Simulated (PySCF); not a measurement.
Some computed properties have been withheld. Give your best values.

C4H9FGe.
SMILES with atom numbers: `[CH3:1][C@@H:2]1[GeH2:3][CH2:4][C@@H:5]1[F:6]` (hydrogens: H7, H8, H9 on C1; H10 on C2; H11, H12 on Ge3; H13, H14 on C4; H15 on C5)

| property | level | value |
| --- | --- | --- |
| point group | PBE0-D3(BJ)/def2-SVP | ? |
| rotational constants A, B, C | PBE0-D3(BJ)/def2-SVP | ? |
| dipole moment | B3LYP/def2-SVPD | ? |
| HOMO energy | B3LYP/def2-SVPD | ? |
| LUMO energy | B3LYP/def2-SVPD | -0.12 eV |
| lowest singlet excitation | TDDFT B3LYP/def2-SVPD | 6.50 eV (191 nm, f = 0.021) |
| strongest line among the 6 lowest singlet transitions | TDDFT B3LYP/def2-SVPD | ? |
| static isotropic polarisability | B3LYP/def2-SVPD | 79.8 au |
| electronic spatial extent ⟨r²⟩ about the centre of nuclear charge | B3LYP/def2-SVPD | 843 bohr² |

Gas-phase values; electronic properties from PySCF, density fitting. Geometry: PBE0-D3(BJ)/def2-SVP, one conformer, isolated molecule. The calculation is non-relativistic and has no spin–orbit coupling, an omission that weighs most on germanium.

Problem. The strongest line among the 6 lowest singlet transitions?

Solution. S5 at 7.31 eV (170 nm, f = 0.086).

Problem. Give the dipole moment.

Solution. 1.79 D.

Problem. What is the point group?

Solution. C1.

Problem. The HOMO energy?

Solution. -7.49 eV.

Problem. The rotational constants A, B, C?

Solution. 3.237, 2.048, 1.523 GHz.

The polarisability is 11.83 Å³ as a volume (1 au = 0.148185 Å³), or 1.08 au for each of the 74 electrons. With B = h/(8π²I), that is 505.379 GHz u Å² over I, the principal moments of inertia are 156.1, 246.8 and 331.9 u Å² (most abundant isotopes). The rotational constants make it an asymmetric top with κ = (2B − A − C)/(A − C) = -0.39, nearer the prolate limit (−1). A dipole of 1.79 D is allowed in C1, and pure rotational transitions are dipole-allowed.

For the geometry optimisation (PBE0-D3(BJ)/def2-SVP), rough CPU time on one thread of a shared machine: about 2.1 min.

Wall times with 15 atoms in the input: TDDFT B3LYP/def2-SVPD, 88 s; PBE0-D3(BJ)/def2-SVP geometry optimisation, 2.1 min. They ran on one thread (processor not recorded). Each time covers all that its run computed.
